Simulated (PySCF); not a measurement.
Results of a calculation; reference values are marked as such.
CH5F2O3Si3

CH5F2O3Si3 is a small molecule (built as: end group CF2), neutral, doublet. The structure, one conformer, was relaxed in the gas phase by PBE0-D3(BJ)/def2-SVP. No frequency run checks that it is a minimum.

SMILES: F[C](F)[SiH]1O[SiH2]O[SiH2]O1

```xyz
14

O     1.362   -0.063    0.578
Si    0.695    1.099    1.571
O    -0.956    0.981    1.414
Si   -1.961   -0.025    0.555
O    -0.985   -1.052   -0.327
Si    0.655   -1.049   -0.548
C     0.960   -0.265   -2.213
F     2.158    0.162   -2.571
F     0.239   -0.585   -3.272
H     1.138    2.447    1.135
H     1.091    0.815    2.973
H    -2.801    0.781   -0.365
H    -2.784   -0.834    1.488
H     1.184   -2.426   -0.403
```
Atoms count from 1 in this order.

EPR values by unrestricted B3LYP, IGLO-III on C F O Si, pcH-1 on H.

(1) Predict g and the largest hyperfine couplings. Where does the spin sit?

(2) How do the isotropic couplings move with BHandHLYP?

Results:

(1) g = 2.0017, 2.0049, 2.0052. The spin sits on C7 (86 %, bonded to 2 F + 1 Si) by Mulliken populations.
```csv
atom,isotope,isotropic (MHz),"dipolar, principal values (MHz)"
F9,19F,150.5,"-226.9, -206.3, 433.2"
F8,19F,149.7,"-225.9, -205.4, 431.3"
C7,13C,162.8,"-77.6, -76.6, 154.2"
H14,1H,51.2,"-3.9, -1.4, 5.2"
Si6,29Si,25.0,"-11.0, 3.5, 7.5"
H10,1H,0.2,"-1.0, -1.0, 2.0"
```

(2) F9 150.5 to 212.0 MHz, F8 149.7 to 211.0 MHz, C7 162.8 to 201.9 MHz, H14 51.2 to 50.8 MHz.

The 2 runs behind this took 8.4 min in all, one thread each of Arm Neoverse V1 on a shared host, launched as `OMP_NUM_THREADS=1 python cluster_run.py task.json out`.
